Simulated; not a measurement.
Neutral cobalt, 27 electrons, occupied as [Ar] 3d8 4s1 (not the ground configuration). All-electron calculation, non-relativistic Kohn-Sham, Wu-Cohen GGA, spin-polarised, spherical densities, point nucleus; open shells are filled with parallel spins first. Program: a radial shooting solver on a logarithmic mesh with Libxc functionals.

Normalised radial functions P(r) = r R(r), r in bohr:

| r | 3s down | 4p up |
|---|---|---|
| 0.006871 | 0.1799 | 0.0014 |
| 0.007936 | 0.2016 | 0.0018 |
| 0.009165 | 0.2247 | 0.0023 |
| 0.01067 | 0.2505 | 0.0031 |
| 0.01232 | 0.2755 | 0.0041 |
| 0.01423 | 0.3006 | 0.0053 |
| 0.01643 | 0.3246 | 0.0068 |
| 0.01898 | 0.3464 | 0.0088 |
| 0.02192 | 0.3642 | 0.0113 |
| 0.02531 | 0.3759 | 0.0144 |
| 0.02924 | 0.3790 | 0.0182 |
| 0.03403 | 0.3699 | 0.0232 |
| 0.03931 | 0.3464 | 0.0288 |
| 0.04539 | 0.3051 | 0.0354 |
| 0.05242 | 0.2436 | 0.0429 |
| 0.06054 | 0.1600 | 0.0513 |
| 0.06992 | 0.0543 | 0.0603 |
| 0.08075 | -0.0711 | 0.0694 |
| 0.09326 | -0.2106 | 0.0778 |
| 0.1086 | -0.3627 | 0.0851 |
| 0.1254 | -0.4969 | 0.0890 |
| 0.1448 | -0.6036 | 0.0887 |
| 0.1672 | -0.6630 | 0.0825 |
| 0.1931 | -0.6559 | 0.0693 |
| 0.223 | -0.5675 | 0.0482 |
| 0.2576 | -0.3918 | 0.0194 |
| 0.2975 | -0.1357 | -0.0158 |
| 0.3463 | 0.1977 | -0.0568 |
| 0.4 | 0.5355 | -0.0950 |
| 0.4619 | 0.8488 | -0.1273 |
| 0.5335 | 1.0926 | -0.1482 |
| 0.6161 | 1.2320 | -0.1530 |
| 0.7115 | 1.2516 | -0.1388 |
| 0.8217 | 1.1603 | -0.1051 |
| 0.949 | 0.9873 | -0.0538 |
| 1.105 | 0.7600 | 0.0153 |
| 1.276 | 0.5432 | 0.0898 |
| 1.473 | 0.3547 | 0.1681 |
| 1.702 | 0.2103 | 0.2453 |
| 1.965 | 0.1121 | 0.3169 |
| 2.27 | 0.0531 | 0.3788 |
| 2.621 | 0.0220 | 0.4270 |
| 3.027 | 0.0079 | 0.4573 |
| 3.524 | 0.0022 | 0.4666 |
| 4.07 | 0.0005 | 0.4524 |
| 4.7 | 0.0001 | 0.4196 |
| 5.428 | 0.0000 | 0.3752 |
| 6.269 | 0.0000 | 0.3227 |
| 7.24 | 0.0000 | 0.2632 |
| 8.361 | 0.0000 | 0.2010 |
| 9.656 | 0.0000 | 0.1429 |
| 11.24 | 0.0000 | 0.0920 |
| 12.98 | 0.0000 | 0.0560 |
| 14.99 | 0.0000 | 0.0314 |
| 17.32 | 0.0000 | 0.0162 |

3s down: eigenvalue -93.438 eV, 2 radial nodes at r = 0.0746, 0.317 bohr, <r> = 0.788 bohr, 90 % of the charge inside 1.18 bohr. 4p up (empty): eigenvalue -1.050 eV, 2 radial nodes at r = 0.280, 1.07 bohr, <r> = 4.80 bohr, 90 % of the charge inside 7.81 bohr.

Time and hardware: the calculation behind this needed 0.16 s of wall time on one thread (processor not recorded).
